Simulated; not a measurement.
Species: He II. Configuration: 1s1.

All-electron calculation, scalar-relativistic Kohn-Sham, OLYP, spin-polarised, spherical densities, finite nucleus; open shells are filled with parallel spins first; Gaussian nuclear charge, rms radius 1.6755 fm. Program: a radial shooting solver on a logarithmic mesh with Libxc functionals.

Energy parts (eV):
| part | energy |
|---|---|
| total | -54.336 |
| kinetic | 54.342 |
| electron-nucleus | -108.752 |
| Hartree | 16.913 |
| exchange-correlation | -16.839 |

Orbitals (lengths in bohr, moments of r in powers of bohr; r(90%) holds 90 % of the orbital's charge):
orbital  occ.  eigenvalue (eV)     <r>  <1/r>  r(90%)
1s up       1         -41.8851  0.7576  1.998    1.35

The highest occupied level is 1s up at -41.885 eV. Summed over all electrons, <r^2> = 0.7738 bohr^2, which gives a Langevin (diamagnetic) susceptibility term of -0.613 x 10^-6 cm^3/mol.

Time and hardware: the run behind this needed 0.05 s on one thread (processor not recorded).
